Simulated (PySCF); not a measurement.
Compound: (CF3)3COH, C₄HF₉O.
Bonds: O1–C2, C2–C3, C3–F4, C3–F5, C3–F6, C2–C7, C7–F8, C7–F9, C7–F10, C2–C11, C11–F12, C11–F13, C11–F14. Hydrogens: H15 on O1.

Computed by this run: PySCF 2.14.0, PBE0-D3(BJ)/def2-SVP geometry optimisation, gas phase; density fitting, grid level 1; the optimiser is geomeTRIC in internal coordinates, started from a GFN2-xTB structure with every atom displaced at random (about 0.01 Å).

Step 1: E = -30610.6539 eV
```
atom  x, y, z in Å  |  force x, y, z in eV/Å
O1     -0.0961   -0.1875   -1.6237    0.431   0.359   0.177
C2      0.0263    0.0025   -0.2584    0.063   0.026   0.016
C3     -0.8922    1.1838    0.1896   -0.261  -0.238  -0.201
F4     -0.8729    1.3753    1.4983    0.101   0.006   0.097
F5     -0.5382    2.3027   -0.4149    0.044   0.078  -0.007
F6     -2.1516    0.9144   -0.1714    0.126   0.001   0.017
C7     -0.3920   -1.3280    0.4325    0.145   0.168  -0.019
F8     -0.3892   -1.2665    1.7510   -0.038   0.004  -0.061
F9     -1.6288   -1.6213    0.0117   -0.064  -0.162   0.112
F10     0.3972   -2.3168    0.0412   -0.031  -0.020   0.121
C11     1.5209    0.3350    0.0174   -0.175  -0.276  -0.119
F12     1.7192    0.4749    1.3238    0.052   0.045  -0.012
F13     1.8821    1.4496   -0.5940   -0.001   0.014   0.018
F14     2.2898   -0.6474   -0.4304    0.049   0.107   0.069
H15    -0.8901   -0.7006   -1.7763   -0.442  -0.111  -0.208
```

Step 2: E = -30610.6804 eV
```
atom  x, y, z in Å  |  force x, y, z in eV/Å
O1     -0.0884   -0.1571   -1.6386    0.057  -0.142   0.072
C2      0.0239   -0.0053   -0.2677   -0.083  -0.080  -0.087
C3     -0.8931    1.1689    0.1814   -0.032  -0.081   0.020
F4     -0.8598    1.3504    1.4930   -0.041   0.069   0.029
F5     -0.5354    2.2932   -0.4141   -0.053   0.021  -0.007
F6     -2.1508    0.9007   -0.1787    0.080   0.001   0.024
C7     -0.3896   -1.3294    0.4444   -0.064  -0.119  -0.051
F8     -0.3929   -1.2300    1.7595    0.014   0.078   0.089
F9     -1.6240   -1.6673    0.0471    0.070   0.090  -0.069
F10     0.4116   -2.3245    0.0986    0.061   0.033  -0.045
C11     1.5148    0.3211    0.0138    0.076  -0.047  -0.010
F12     1.7129    0.4660    1.3196   -0.006  -0.008   0.035
F13     1.8745    1.4397   -0.5912   -0.010   0.055  -0.065
F14     2.3004   -0.6496   -0.4271   -0.058   0.015   0.007
H15    -0.9197   -0.6068   -1.8437   -0.011   0.115   0.055
```

Problem. Estimate the geometry and energy of step 3. (The exact step hangs on the optimiser's Hessian estimate; all steps are aligned on step 2, rigid shifts and turns removed.)

Solution. E = -30610.6902 eV, largest force 0.195 eV/Å
```
atom  x, y, z in Å  |  force x, y, z in eV/Å
O1     -0.0815   -0.1584   -1.6339   -0.037  -0.190  -0.025
C2      0.0278   -0.0099   -0.2649   -0.031   0.051  -0.021
C3     -0.8954    1.1614    0.1813    0.041   0.037   0.097
F4     -0.8649    1.3590    1.4916   -0.011   0.014  -0.018
F5     -0.5540    2.2866   -0.4230    0.009  -0.013  -0.025
F6     -2.1488    0.8780   -0.1754   -0.032  -0.018  -0.003
C7     -0.3857   -1.3295    0.4469   -0.026  -0.052  -0.110
F8     -0.4046   -1.2154    1.7620   -0.012  -0.023   0.034
F9     -1.6128   -1.6690    0.0313    0.062  -0.004   0.009
F10     0.4280   -2.3189    0.1136   -0.023   0.001   0.032
C11     1.5192    0.3122    0.0139    0.041   0.023  -0.003
F12     1.7207    0.4607    1.3194   -0.012   0.008  -0.002
F13     1.8786    1.4280   -0.5988   -0.015   0.029  -0.012
F14     2.2989   -0.6628   -0.4248   -0.009   0.025  -0.010
H15    -0.9412   -0.5520   -1.8426    0.056   0.112   0.057
```

The energy changes by -0.0098 eV. The first-order estimate −F·Δx gives -0.0133 eV and the mean of the old and new forces, exact on a quadratic surface, -0.0087 eV. The step makes an angle of 67° with the force vector and moves no atom by more than 0.059 Å.

The cost below is that of the whole optimisation. The run took 3.3 min wall, 8.3 min CPU on 2 threads of an Intel Xeon 6975P-C, shared host with 128 logical CPUs at a one-minute load of 30, and the process peaked at 1.1 GiB of memory.
